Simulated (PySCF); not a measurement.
H5InS, neutral, multiplicity 1. Atoms are numbered in the order given.

```xyz
7

In    -0.7473    -0.0021     0.0000
H     -0.8959     0.8515     1.5023
H     -0.8959     0.8515    -1.5023
H     -0.8142    -1.7382     0.0000
S      2.1605     0.1090     0.0000
H      2.3268    -0.8028     0.9731
H      2.3268    -0.8028    -0.9731
```

Geometry optimised at B3LYP-D3(BJ)/def2-TZVP. The def2 effective core potentials stand for the cores of In; spin–orbit coupling is left out.

Calculation: TDA-CAM-B3LYP/def2-SVPD in PySCF 2.14.0.

Vertical excitations. Isolated molecule, no solvent. State labels are in the subgroup Cs.

Computed lowest excited states:
```
state  symmetry  energy (eV)  λ (nm)      f                                                                  main pairs
-----  --------  -----------  ------  -----  --------------------------------------------------------------------------
S1           A'         5.79     214  0.001                                            HOMO→LUMO 79 %, HOMO→LUMO+1 15 %
S2           A"         5.85     212  0.000                                        HOMO−1→LUMO 76 %, HOMO−1→LUMO+1 17 %
S3           A"         6.62     187  0.000                                                          HOMO−2→LUMO+2 90 %
S4           A'         6.76     184  0.102                           HOMO→LUMO+1 52 %, HOMO−2→LUMO 29 %, HOMO→LUMO 9 %
S5           A'         6.89     180  0.178                                          HOMO−2→LUMO 54 %, HOMO→LUMO+1 28 %
S6           A"         6.90     180  0.132                                        HOMO−1→LUMO+1 78 %, HOMO−1→LUMO 15 %
S7           A"         7.18     173  0.006                                                            HOMO→LUMO+2 92 %
S8           A'         7.28     170  0.028                                                          HOMO−1→LUMO+2 97 %
S9           A"         7.74     160  0.000  HOMO−1→LUMO+6 33 %, HOMO→LUMO+7 23 %, HOMO−1→LUMO+5 21 %, HOMO→LUMO+4 12 %
S10          A'         7.81     159  0.082                                                            HOMO→LUMO+3 72 %
T1           A'         5.37     231      0                                            HOMO→LUMO 73 %, HOMO→LUMO+1 16 %
T2           A"         5.41     229      0                                        HOMO−1→LUMO 71 %, HOMO−1→LUMO+1 17 %
T3           A"         6.12     203      0                                                          HOMO−2→LUMO+2 88 %
T4           A'         6.23     199      0                        HOMO→LUMO+1 35 %, HOMO→LUMO+3 31 %, HOMO→LUMO+9 11 %
```
Triplets are in the Tamm–Dancoff approximation.
